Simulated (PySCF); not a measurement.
C2H9AlOSi, charge -1, doublet, geometry from GFN2-xTB (such geometries of metal compounds can be far from the true shape) (a state made from the parent by changing its charge; the spin is typed, not shown lowest) (a gas-phase anion, which may not be bound at this level).

Here is a job for PySCF.
```python
from pyscf import gto, scf, dft

mol = gto.M(
    atom='''
Al   -0.348811    1.109574    0.025886
C     1.575079    1.935325    0.018947
H     2.313334    1.445103    0.669354
H     1.540882    2.984745    0.342838
H     2.023364    1.947412   -0.984531
C    -0.912952    1.103268    2.042014
H    -1.891134    0.628752    2.203298
H    -1.015924    2.132324    2.413262
H    -0.221155    0.602930    2.734474
O    -0.225424   -0.596252   -0.522581
Si   -0.031553   -2.121726   -0.908719
H    -0.907941   -3.004335   -0.110693
H     1.354672   -2.596952   -0.734888
H    -0.389186   -2.321813   -2.332683
''',
    basis='pcseg-1',
    charge=-1,
    spin=1,
    verbose=3,
)

mf = dft.ROKS(mol)
mf.xc = 'blyp'
mf = mf.density_fit(auxbasis='def2-universal-jkfit')
mf.kernel()
mf.analyze()
```

Question: Estimate the number of basis functions that DF-BLYP/pcseg-1 run with PySCF returns for this input.

Answer: 123

Question: What is the computed nuclear repulsion energy (DF-BLYP/pcseg-1)?

Answer: 265.7014 Eh

Question: What is the computed total energy (DF-BLYP/pcseg-1)?

Answer: -688.7472 Eh

A gas-phase anion may not be bound at this level; its values then depend on the basis.

These values belong to the state on which the SCF converged, which isn't shown to be the lowest.
